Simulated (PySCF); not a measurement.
**Spin states and ions at one geometry of Pb(NCS)2**

PySCF 2.14.0, RKS PBE0, Pb def2-SVP with ECP60, N def2-SVP, C def2-SVP, S def2-SVP; non-relativistic Hamiltonian with scalar-relativistic core potentials where named; density fitting; no spin-orbit coupling; singlets restricted, open shells unrestricted. The geometry is relaxed for charge 0, singlet, vacuum:

```xyz
7

Pb    0.0183    1.4738    0.0000
N    -0.0003   -0.0242    1.5956
C    -0.0046   -0.3719    2.7435
S    -0.0108   -0.8669    4.2485
N    -0.0003   -0.0242   -1.5956
C    -0.0046   -0.3719   -2.7435
S    -0.0108   -0.8669   -4.2485
```

Energies count from the relaxed state; an electron taken off or put on is at rest in vacuum. Charges and spins are Mulliken's.

**Question.** Order these states by energy, lowest first.
A. charge +1, doublet, vacuum
B. charge -1, doublet, vacuum
C. charge 0, triplet, vacuum
D. charge 0, singlet, vacuum

**Answer.** B (-2.07 eV), D (0.00 eV), C (2.44 eV), A (8.54 eV).

**Question.** How do charge and spin on the first atom follow?

**Answer.** 
| state | spin squared | charge on Pb1 (e) | spin on Pb1 (e) | dipole about the centre of mass (D) |
| --- | --- | --- | --- | --- |
| charge 0, singlet, vacuum | 0.00 | 0.93 | 0.00 | 5.76 |
| charge 0, triplet, vacuum | 2.02 | 0.48 | 0.95 | 1.56 |
| charge +1, doublet, vacuum | 0.77 | 1.13 | -0.02 | 1.07 |
| charge -1, doublet, vacuum | 0.75 | 0.29 | 0.93 | 6.03 |

With an electron taken off (doublet) the charges change, summed by element, by Pb +0.20 e, N +0.11 e, C +0.06 e, S +0.62 e. The vertical ionisation energy is 8.54 eV, against −ε(HOMO) = 6.94 eV of the relaxed state. The level lies 1.6 eV too high, as is usual for semilocal functionals and global hybrids, which keep a self-interaction error.

With an electron put on (doublet) the charges change, summed by element, by Pb -0.64 e, N +0.10 e, C -0.08 e, S -0.39 e. The vertical electron affinity is 2.07 eV, against −ε(LUMO) = 3.59 eV of the relaxed state. The basis has no diffuse functions, which an added electron needs.

Open shells may have lower solutions than those found.

No frequency check is given that shows the relaxed geometry to be a minimum, and it was reached by following one of several unstable modes of a saddle point.

Run times: 6 timed runs behind this (inputs of 7 atoms) took 4.8 s to 1.8 min of wall time each (median 13 s), on 2 threads of Arm Neoverse V1. The hosts were shared, so the times are rough.
